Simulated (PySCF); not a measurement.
Compound: phenylboronic acid, C6H7BO2.
Geometry (PBE0-D3(BJ)/def2-TZVP, Å), atoms numbered from 1 in this order:
```
atom  x, y, z in Å
O1     2.5537   -1.1182   -0.8661
B2     1.9694   -0.0148   -0.3219
O3     2.7793    1.0406   -0.0003
C4     0.4231   -0.0229   -0.0899
C5    -0.2928   -1.2183   -0.1907
C6    -1.6611   -1.2550    0.0233
C7    -2.3453   -0.0887    0.3359
C8    -1.6571    1.1119    0.4329
C9    -0.2874    1.1373    0.2232
H10    3.5064   -1.0174   -0.9432
H11    2.3174    1.7621    0.4294
H12    0.2408   -2.1284   -0.4405
H13   -2.1980   -2.1936   -0.0554
H14   -3.4165   -0.1143    0.5013
H15   -2.1887    2.0264    0.6697
H16    0.2259    2.0933    0.2909
```

Computed, not measured: PySCF 2.14.0, PBE0-D3(BJ)/def2-TZVP geometry optimisation, gas phase.

Masses are those of the commonest isotopes; rigid-rotor values at the optimised geometry. The values belong to one conformer with, in the numbering `[OH:1][B:2]([OH:3])[c:4]1[cH:5][cH:6][cH:7][cH:8][cH:9]1`, H–O1–B2–O3 1°, O1–B2–O3–H -176°.

Q: Give the principal moments of inertia and the rotational constants in GHz.

A: Ia = 136.03, Ib = 447.14, Ic = 580.09 u·Å²; 505379 MHz·u·Å²/I gives 3715, 1130 and 871.2 MHz, that is A = 3.7152, B = 1.1302, C = 0.8712 GHz.

Q: What kind of rotor is it?

A: An asymmetric top; Ray's κ = -0.818.

Q: Is it planar, by Δ = Ic − Ia − Ib?

A: Not planar: Δ = Ic − Ia − Ib = -3.08 u·Å². For a rigid frame Δ = −2 Σ m c², so Σ m c² = 1.54 u·Å² lies off the ab plane: 0.25 from hydrogen and 1.30 from heavier atoms. The atom farthest from that plane is 0.33 Å away.

Q: Predict some low-J microwave lines.

A: The dipole components are |μa| = 0.53 D, |μb| = 1.12 D, |μc| = 0.29 D. The squared components, which scale the intensities, stand as 0.22 : 1.00 : 0.07 (a : b : c). Some lines, for components of 0.1 D or more:

| type | branch | J(Ka,Kc) | MHz | lower level (cm⁻¹) |
| --- | --- | --- | --- | --- |
| a | Q | 2(1,1) ← 2(1,2) | 777 | 0.278 |
| c | Q | 1(1,1) ← 1(0,1) | 2585 | 0.067 |
| b | Q | 1(1,0) ← 1(0,1) | 2844 | 0.067 |
| a | R | 2(1,2) ← 1(1,1) | 3744 | 0.153 |
| a | R | 2(1,1) ← 1(1,0) | 4262 | 0.162 |
| b | R | 1(1,1) ← 0(0,0) | 4586 | 0.000 |
| c | R | 2(1,1) ← 1(0,1) | 7106 | 0.067 |
| b | Q | 2(2,0) ← 2(1,1) | 7773 | 0.304 |
| b | Q | 2(2,1) ← 2(1,2) | 8532 | 0.278 |
| c | R | 2(2,0) ← 1(1,0) | 12035 | 0.162 |
| b | R | 2(2,0) ← 1(1,1) | 12294 | 0.153 |

PBE0-D3(BJ)/def2-TZVP frequencies: not computed here. Constants of a rigid frame at the computed geometry: no zero-point averaging, no centrifugal distortion. Quadrupole hyperfine structure (11B) is left out.

The PBE0-D3(BJ)/def2-TZVP geometry optimisation behind this (16 atoms in its input) took 8.6 min on 2 threads of Intel Xeon at 2.5 GHz, with a peak memory of 2 GiB. The host was shared, so the time is rough.
